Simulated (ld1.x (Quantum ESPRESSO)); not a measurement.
**What the settings do to the TM potential of einsteinium (Es)**

Base potential:

- Element: einsteinium
- Generator: ld1.x (Quantum ESPRESSO) 7.5
- Type: norm-conserving Troullier–Martins (Kleinman–Bylander form)
- Functional: LDA (PZ)
- Relativity: scalar-relativistic
- Frozen core: [Xe] 4f14 5d10 5f10
- Valence charge: 11
- Reference configuration: 6s2 6p6 6d1 7s1.5 7p0.5
- Partial waves: 6s (bound): rc 1.50 bohr; 6p (bound): rc 2.35 bohr; 6d (bound): rc 3.15 bohr
- Local potential: the d channel
- Core correction: none

Occupied shells without a wave of their own: 7p, 7s. They enter only through the test configuration that unscreens the potential.

Cutoffs, loose and tight: the cutoffs (Ry, on a coarse ladder) from which the occupation-weighted sum of valence levels, in a spherical-Bessel basis at the reference potential, stays within 10 and 1 mRy of its value at 400 Ry. They do not see the model core or the augmentation charge, which bear on the density cutoff. Test errors are all-electron minus pseudo excitation energies from the reference, over the configurations 6s2 6p6 6d1 7s2 7p0; 6s2 6p6 6d1 7s1 7p0; 6s2 6p6 6d1 7s0 7p0; 6s2 6p6 6d1 7s0 7p1; 6s2 6p6 6d1.5 7s1.5 7p0; 6s2 6p6 6d1 7s0 7p2; 6s2 6p6 6d1 7s1.5 7p0 (two spin-polarised tests are not counted in the largest error). A dash means not determined; rows that change the core or the reference have their own tests.

```csv
change,outcome,"cutoff, loose","cutoff, tight",bound ghosts,largest test error (meV)
base,"generated, misses its reference levels by 1.21 eV",70 Ry,120 Ry,none,-3021
wave 6p (bound): rc 2.35 bohr becomes 6p (bound): rc 1.58 bohr,"generated, misses its reference levels by 1.21 eV",70 Ry,120 Ry,none,-2972
wave 6p (bound): rc 2.35 bohr becomes 6p (bound): rc 1.74 bohr,"generated, misses its reference levels by 1.21 eV",70 Ry,120 Ry,none,-2978
wave 6p (bound): rc 2.35 bohr becomes 6p (bound): rc 2.10 bohr,"generated, misses its reference levels by 1.21 eV",70 Ry,120 Ry,none,-3001
wave 6p (bound): rc 2.35 bohr becomes 6p (bound): rc 2.32 bohr,"generated, misses its reference levels by 1.21 eV",70 Ry,120 Ry,none,-3017
wave 6p (bound): rc 2.35 bohr becomes 6p (bound): rc 2.64 bohr,"generated, misses its reference levels by 1.21 eV",70 Ry,120 Ry,none,-3041
wave 6p (bound): rc 2.35 bohr becomes 6p (bound): rc 3.02 bohr,"generated, misses its reference levels by 1.21 eV",70 Ry,120 Ry,none,-3051
wave 6p (bound): rc 2.35 bohr becomes 6p (bound): rc 3.30 bohr,"generated, misses its reference levels by 1.21 eV",70 Ry,120 Ry,none,-3042
wave 6p (bound): rc 2.35 bohr becomes 6p (bound): rc 3.46 bohr,"generated, misses its reference levels by 1.21 eV",70 Ry,120 Ry,none,-3037
```

Reading the sweep of the p radius (base included, trends over the rows without a ghost): The loose cutoff stays near 70 Ry. The median size of the test errors (rows with all tests solved) stays near 778.9 meV.

Time and hardware: 9 timed runs behind this took 3.1 to 3.2 s of wall time each (median 3.2 s), on one thread (processor not recorded).
